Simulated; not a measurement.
Two structures of C2H8OSi, closed shell, reached by relaxing down either side of one saddle point (PBE0-D4/def2-TZVP). Energies are electronic, without zero-point energy. Program: an electronic-structure code. Basis: def2-TZVPP and def2-QZVPP. Cores are frozen in the correlated methods. Extrapolation: Hartree–Fock as exp(−7.88 √X), correlation as X^−2.97. First:

Si1  (-0.845, 0.357, 0.596)
C2  (0.861, 1.195, 0.765)
C3  (-0.246, -1.447, 0.335)
H4  (-1.787, 0.667, -1.747)
O5  (-0.863, 0.671, -1.474)
H6  (1.611, 0.836, 0.051)
H7  (0.793, 2.283, 0.686)
H8  (1.239, 0.973, 1.771)
H9  (0.620, -1.545, -0.335)
H10  (-1.042, -2.112, -0.012)
H11  (0.075, -1.834, 1.310)
H12  (-0.415, -0.045, -1.945)
(Å)

Second:

```csv
atom,x (Å),y (Å),z (Å)
Si1,-0.4317,0.2433,-0.2147
C2,0.8430,1.3044,0.6225
C3,-0.2470,-1.5552,0.2491
H4,-1.8064,0.6839,0.1740
O5,-0.2133,0.4745,-1.8396
H6,1.8512,0.9959,0.3345
H7,0.7173,2.3535,0.3463
H8,0.7608,1.2263,1.7098
H9,0.7477,-1.9268,-0.0109
H10,-0.9855,-2.1783,-0.2625
H11,-0.3902,-1.6917,1.3250
H12,-0.8459,0.0704,-2.4337
```

**Question.** Which bonds change from the first to the second?

**Answer.** C₂H₆Si (C[Si]C) + H₂O → C₂H₈OSi (C[SiH](C)O); bonds formed: Si1–H4; dative contacts that become bonds: Si1–O5; bonds broken: H4–O5.

**Question.** Give the saddle point's structure and its height above each. (To be estimated.)

**Answer.** By the calculation: 0.768 eV above the first and 3.670 eV above the second (CCSD(T) at an estimated basis limit (MP2 extrapolated from triple and quadruple zeta, plus CCSD(T) − MP2 in triple zeta)).
```xyz
12
angstrom
Si -0.6761 0.3121 0.2128
C 0.8563 1.2529 0.7500
C -0.2154 -1.5119 0.3053
H -1.6669 0.8441 -1.0010
O -0.6656 0.6296 -1.6892
H 1.7352 0.8912 0.2057
H 0.7510 2.3247 0.5741
H 1.0341 1.1050 1.8200
H 0.7199 -1.6997 -0.2355
H -0.9963 -2.1600 -0.0989
H -0.0572 -1.8056 1.3480
H -0.8190 -0.1823 -2.1914
```

T1 diagnostic: at most 0.014. The restricted Hartree–Fock reference is unstable towards an unrestricted one at one or more of these structures.

Losses and insertions of silylenes and their heavier kin drive the gas-phase chemistry of silicon and germanium vapour deposition.

For scale, one of the runs: CCSD(T)/def2-TZVPP, 247 basis functions, launched by `dft run in.yaml --threads 4 --pin off --events-out ev --progress --plain --max-ram 9574MiB`. The run took 2.1 min on 4 CPU threads of an Intel Xeon (shared host), with 5.1 GiB of host memory at its peak.
